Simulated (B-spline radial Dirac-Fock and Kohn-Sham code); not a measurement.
## Two-hole binding energies of Po⁴⁺

System: Po⁴⁺, [Xe] 4f14 5d10 6s2.

Input of the calculation (task.json; shells as n, l, electrons):

```json
{"items": [{
  "Z": 84,
  "q": 4,
  "cfg": [[1, 0, 2], [2, 0, 2], [2, 1, 6], [3, 0, 2], [3, 1, 6], [3, 2, 10], [4, 0, 2], [4, 1, 6], [4, 2, 10], [4, 3, 14], [5, 0, 2], [5, 1, 6], [5, 2, 10], [6, 0, 2]],
  "A": 209,
  "rrms": 5.5628,
  "do": ["binding", "quiet", "double"]
}]}
```

Launch: `python xray_run.py task.json out`

Method: multi-electron Dirac-Fock with separately optimised hole states, Breit and Lamb-shift corrections added in first order. Computed with an atomic code on a B-spline grid. U is the two-hole binding energy less the two single-hole energies, the effective repulsion of the holes after relaxation. Each two-hole energy is an average over J within one jj subconfiguration.

```csv
holes,E(a) (eV),E(b) (eV),E(ab) (eV),U (eV)
1s⁻¹ 3p1/2⁻¹,93146.4,3900.7,97205.3,158.1
1s⁻¹ 3p3/2⁻¹,93146.4,3349.7,96625.5,129.4
1s⁻¹ 3d5/2⁻¹,93146.4,2732.0,95996.8,118.5
2s⁻¹ 2p3/2⁻¹,16985.6,13861.2,31085.6,238.7
2p3/2⁻²,13861.2,13861.2,27999.8,277.3
2s⁻¹ 3p3/2⁻¹,16985.6,3349.7,20441.8,106.5
2s⁻¹ 3d3/2⁻¹,16985.6,2846.5,19953.0,121.0
2p1/2⁻¹ 3p3/2⁻¹,16289.4,3349.7,19751.5,112.4
3d3/2⁻²,2846.5,2846.5,5784.2,91.3
3d3/2⁻¹ 3d5/2⁻¹,2846.5,2732.0,5669.5,91.1
4d3/2⁻²,550.4,550.4,1136.6,35.9
4d5/2⁻²,524.7,524.7,1084.8,35.5
5p1/2⁻¹ 5p3/2⁻¹,183.8,156.8,361.1,20.5
5d5/2⁻²,79.86,79.86,?,?
```

Q: Give the missing two-hole energy and U.

A: E(ab) = 177.3 eV and U = 17.6 eV.
